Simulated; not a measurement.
The multiplicity was assumed; other spin states weren't computed. def2 core potentials replace the inner electrons of Os. The geometry has D6h symmetry (within 0.05 Å) and had no frequency check at the DFT level, so a distortion to lower symmetry isn't ruled out.

B3LYP has the VWN-RPA correlation part, as in Gaussian. 

Os@Si12 (charge 0, multiplicity 1)

Method: the program with B3LYP-D3(BJ)/def2-TZVP // r2SCAN-D4/def2-SVP.

```yaml
HOMO: -5.51 eV
dipole_moment: 0.00 D
LUMO: -3.21 eV
HOMO–LUMO gap: 2.30 eV
vertical ionisation energy (Delta-SCF): 6.62 eV
vertical electron affinity (Delta-SCF): 1.90 eV
charge on the central atom (Mulliken): 1.32 e
total_energy: -97012.65 eV
```

```xyz
13

Os     0.0000     0.0000     0.0000
Si     2.3523    -0.0026     1.1986
Si     1.1781     2.0343     1.2033
Si    -1.1731     2.0343     1.2060
Si    -2.3503    -0.0010     1.2043
Si    -1.1749    -2.0372     1.1999
Si     1.1763    -2.0385     1.1973
Si     2.3502     0.0014    -1.2044
Si     1.1745     2.0375    -1.1998
Si    -1.1768     2.0386    -1.1971
Si    -2.3522     0.0022    -1.1988
Si    -1.1777    -2.0345    -1.2032
Si     1.1735    -2.0342    -1.2059
```
